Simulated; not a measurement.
Two isomers of C2H4SSi: A = `C#C[SiH2]S`, B = `C#CS[SiH3]`.

Computed with an electronic-structure code on PBE0-D4/def2-TZVP structures; ΔE is electronic, products minus reactants. CBS: MP2 limit from def2 TZ/QZ plus the TZ coupled-cluster correction, frozen cores. DFT in def2-TZVPP. B3LYP here is the variant with VWN-RPA as its local correlation; programs differ in this. Each species was taken in one conformer, which may not be the lowest.

Question: Which isomer does CCSD(T)/CBS put lower? Give the gap. (An estimate is asked.)

Answer: The calculation gave: A, by 18.2 kcal/mol.

Question: Give E(B) − E(A) in kcal/mol with B2PLYP, CCSD(T)/def2-SVP, CCSD/def2-TZVPP, LDA (SPW92), ωB97M-V, HF/def2-TZVPP, B3LYP. (Best estimate.)

Answer: Computed: B2PLYP 17.0, CCSD(T)/def2-SVP 16.6, CCSD/def2-TZVPP 18.5, LDA (SPW92) 13.3, ωB97M-V 17.5, HF/def2-TZVPP 19.5, B3LYP 16.4. None reverses the order clearly.

Question: Does the order hold for the free energy at 298.15 K (harmonic terms from PBE0-D4)? (Best estimate.)

Answer: Computed: Yes: G(B) − G(A) = +18.2 kcal/mol, for one conformer each.

Largest T1 diagnostic: 0.013.

From BLYP to BHLYP (50 % exact exchange), in def2-TZVPP and without D4, E(B) − E(A) moves by +2.0 kcal/mol. At CCSD(T), def2-SVP lies −1.6 kcal/mol from the extrapolated value and def2-TZVPP −0.3 kcal/mol.

Wall times of runs on species here (8 atoms): CCSD(T)/def2-SVP single point (2 runs), 2.6 to 2.8 s each; B97M-V/def2-TZVPP single point (2 runs), 12 to 13 s each; PBE0-D4/def2-TZVP relaxation (2 runs), 22 to 27 s each; PBE0-D4/def2-TZVP vibrational analysis (2 runs), 2 to 2.4 min each. They ran on 2 threads of Arm Neoverse V1. The hosts were shared, so the times are rough. The program was a development build.
